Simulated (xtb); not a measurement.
xtb input (GFN2-xTB):

```bash
xtb mol.xyz --gfn 2 --ohess tight --chrg 0 --uhf 1
```
mol.xyz:
```
17

C      2.49923033     0.27777692     0.66279773
C      1.21217965     0.68209431    -0.05306131
C      0.30313341    -0.52564410    -0.28925558
C     -0.88430646    -0.15729389    -1.02307782
C     -2.16643266    -0.11676806    -0.56342434
C     -2.60606315    -0.35314841     0.77014286
H      3.14195360     1.11640003     0.87886262
H      2.27182908    -0.18427912     1.70775410
H      3.05052522    -0.48790727     0.11034225
H      0.75720237     1.42255987     0.51439753
H      1.53236517     1.12743762    -0.99415296
H      0.12065290    -1.03890667     0.67854397
H      0.89091964    -1.33598414    -0.83830185
H     -0.75949665     0.11672222    -2.13835340
H     -2.90352056     0.18173774    -1.33248337
H     -3.17267500     0.47292801     1.17672618
H     -3.33795976    -1.20437695     0.80602085
```

End of the output:

```
normal termination of xtb
       3    171.18    -0.72227 ( 99.28%)    -0.69185 (  0.72%)    -0.72205
       4    229.04    -0.56245 ( 99.77%)    -0.60561 (  0.23%)    -0.56254
       5    288.72    -0.44169 ( 99.91%)    -0.53703 (  0.09%)    -0.44178
   ------------------------------------------------------------------------

   temp. (K)  partition function   enthalpy   heat capacity  entropy
                                   cal/mol     cal/K/mol   cal/K/mol   J/K/mol
 298.15  VIB   258.                 3155.691     20.521     19.313
         ROT  0.190E+06              888.752      2.981     27.136
         INT  0.491E+08             4044.443     23.502     46.448
         TR   0.734E+27             1481.254      4.968     39.150
         TOT                        5525.6969    28.4698    85.5987   358.1450

       T/K    H(0)-H(T)+PV         H(T)/Eh          T*S/Eh         G(T)/Eh
   ------------------------------------------------------------------------
    298.15    0.880576E-02    0.158363E+00    0.406707E-01    0.117693E+00
   ------------------------------------------------------------------------

         :::::::::::::::::::::::::::::::::::::::::::::::::::::
         ::                  THERMODYNAMIC                  ::
         :::::::::::::::::::::::::::::::::::::::::::::::::::::
         :: total free energy         -18.251238542059 Eh   ::
         ::.................................................::
         :: total energy              -18.368931076132 Eh   ::
         :: zero point energy           0.149557480049 Eh   ::
         :: G(RRHO) w/o ZPVE           -0.031864945975 Eh   ::
         :: G(RRHO) contrib.            0.117692534074 Eh   ::
         :::::::::::::::::::::::::::::::::::::::::::::::::::::

optimized geometry written to: xtbopt.xyz

           -------------------------------------------------
          | TOTAL ENERGY              -18.368931076132 Eh   |
          | TOTAL ENTHALPY            -18.210567837591 Eh   |
          | TOTAL FREE ENERGY         -18.251238542059 Eh   |
          | GRADIENT NORM               0.000073500473 Eh/α |
          | HOMO-LUMO GAP               4.126167699532 eV   |
           -------------------------------------------------

------------------------------------------------------------------------
------------------------------------------------------------------------
 total:
 SCF:
 ANC optimizer:
 analytical hessian:
```
